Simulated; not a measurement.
Reactions of `OC1BN1`.

Program: an electronic-structure code. Geometries: PBE0-D4/def2-TZVP. ΔE: electronic, gas phase. CCSD(T)/CBS is the MP2 limit (def2-TZVPP, def2-QZVPP) plus CCSD(T) − MP2 in def2-TZVPP, frozen cores. This one scheme is used for every species, atoms too. DFT in def2-TZVPP. No spin–orbit coupling; open shells (•) take unrestricted orbitals. Spin–orbit coupling would lower the free atoms: a little for B, C, O. One conformer a species, not always the lowest.

```json
{"reaction": "`OC1BN1` + NH₃ → `NC1BN1` + H₂O", "ωB97X-V (kJ/mol)": "-5", "CCSD(T)/CBS(def2) (kJ/mol)": "-11"}
{"reaction": "`OC1BN1` → B• + C• + 4 H• + N• + O•", "ωB97X-V (kJ/mol)": "3060", "CCSD(T)/CBS(def2) (kJ/mol)": "3034"}
{"reaction": "`OC1BN1` → `OB1CN1`", "ωB97X-V (kJ/mol)": "-156", "CCSD(T)/CBS(def2) (kJ/mol)": "-160"}
{"reaction": "`OC1BN1` + H₂ → `B1CN1` + H₂O", "ωB97X-V (kJ/mol)": "-76", "CCSD(T)/CBS(def2) (kJ/mol)": "-85"}
```

Largest T1 diagnostic: 0.014, for B•.

Wall times of runs on species here: PBE0-D4/def2-TZVP vibrational analysis (6 runs), 0.15 to 75 s each. They ran on 2 threads of various AMD EPYC, Arm Neoverse and Intel Xeon processors (where recorded). Some shared hosts; development build.
